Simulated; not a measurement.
Harmonic frequencies (cm⁻¹) at PBE0-D4/def2-TZVP from the program: 43, 73, 115, 141, 236, 304, 518, 531, 604, 648, 754, 863, 881, 904, 935, 981, 1004, 1136, 1191, 1259, 1379, 2231, 2260, 2587, 2676, 3021, 3066.

Each molecule was computed in one conformer, which needn't be the lowest.

Q: Which molecule is it?
A. `BSC(F)[SiH3]`
B. `C[SiH2]B(F)S`
C. `BCS[SiH2]F`
D. `C[SiH](F)BS`

A: C.

Wall-clock times of runs on species here: PBE0-D4/def2-TZVP vibrational analysis (4 runs), 2 to 2.7 min each. They ran on 4 threads of Arm Neoverse V1 (where recorded). Some shared hosts; development build.
